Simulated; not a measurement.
Results of a calculation; reference values are marked as such.
Ionisation of Cm, [Rn] 5f7 6d1 7s2, to Cm+, [Rn] 5f7 7s2, under several functionals. Scalar-relativistic Kohn-Sham, spin-polarised, spherical densities, point nucleus; open shells are filled with parallel spins first (spin-orbit coupling, left out, can overturn this in heavy ions); a radial shooting solver on a logarithmic mesh with Libxc functionals. Known Delta-SCF values: BLYP 5.450 eV; B86b exchange with PBE correlation 5.672 eV; Wu-Cohen GGA 5.712 eV. What does exchange-only PBE give, and what is its highest occupied eigenvalue?

Answer. 4.953 eV by Delta-SCF; the 6d eigenvalue is -1.862 eV. NIST: 5.992 eV (measured).

Time and hardware: 12 timed runs behind this needed 0.36 to 0.39 s of wall time each (median 0.38 s), on one thread (processor not recorded).
